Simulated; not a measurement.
Cf14+, 84 electrons, occupied as [Hg] 5f3 6p1.

All-electron calculation, scalar-relativistic Kohn-Sham, PBE, spin-unpolarised, spherical densities, point nucleus. Program: a radial shooting solver on a logarithmic mesh with Libxc functionals.

Energy parts (Ry):
part                        energy
total                  -65780.9037
kinetic                 79931.3471
electron-nucleus      -167261.6313
Hartree                 22589.1313
exchange-correlation    -1039.7507

Orbitals (lengths in bohr, moments of r in powers of bohr; <r^-3> diverges for s and p1/2; r(90%) holds 90 % of the orbital's charge):
\begin{tabular}{lrrrr}
orbital & occ. & eigenvalue (Ry) & <r^-3> & r(90%) \\ \hline
1s & 2 & -10003.21 & - & 0.0231 \\
2s & 2 & -1932.715 & - & 0.0814 \\
2p & 6 & -1567.781 & 62540 & 0.0809 \\
3s & 2 & -512.1513 & - & 0.197 \\
3p & 6 & -412.4491 & 15560 & 0.210 \\
3d & 10 & -334.9928 & 1622 & 0.198 \\
4s & 2 & -149.3287 & - & 0.412 \\
4p & 6 & -116.8558 & 4240 & 0.452 \\
4d & 10 & -87.34813 & 408.5 & 0.478 \\
4f & 14 & -57.17236 & 93.88 & 0.483 \\
5s & 2 & -48.45048 & - & 0.821 \\
5p & 6 & -37.94301 & 1113 & 0.928 \\
5d & 10 & -27.64482 & 94.21 & 1.06 \\
5f & 3 & -17.68650 & 15.81 & 1.32 \\
6s & 2 & -20.46278 & - & 1.57 \\
6p & 1 & -16.98436 & 317.5 & 1.78 \\
6d & 0 & -13.35951 & 26.83 & 2.07 \\
7s & 0 & -11.43499 & - & 2.62 \\
\end{tabular}

The highest occupied level is 6p at -231.08 eV. The density falls to 0.001 e/bohr^3 at r = 2.33 bohr. For comparison, the ionisation energy in NIST's Atomic Spectra Database is 265 eV (theoretical). In exact Kohn-Sham theory the highest level is minus the ionisation energy, but local and semilocal functionals leave it too shallow, through self-interaction and a potential that decays too fast; potentials with the right tail come closer. Summed over all electrons, <r^2> = 21.29 bohr^2, which gives a Langevin (diamagnetic) susceptibility term of -16.9 x 10^-6 cm^3/mol.

Beside tabulated values, note that spin-unpolarised runs miss the spin-polarisation part of the exchange energy of open shells, and scalar-relativistic runs lack spin-orbit coupling.

Run time: the run behind this needed 0.2 s of wall time on one thread (processor not recorded).
